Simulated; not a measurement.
CHGeN, SMILES `N#[C][GeH]` (charge 0, multiplicity 3).

Cartesian coordinates (Å):
SMILES: N#[C][GeH]
```xyz
4

N      1.9898     0.0032     0.3635
C      0.8819     0.1021     0.0412
Ge    -0.8809     0.3504    -0.5730
H     -1.9908    -0.4557     0.1214
```
Charge 0, spin multiplicity 3 (an excited state; the ground state of this germylene is a singlet).

**Question.** Give the CASSCF energy and the corrected energy for SC-NEVPT2@CASSCF(2e,2o)/cc-pVTZ // PBE0-D3(BJ)/def2-TZVP.

**Answer.** 
- CASSCF energy: -2168.2656 Ha
- corrected energy: -2168.7517 Ha
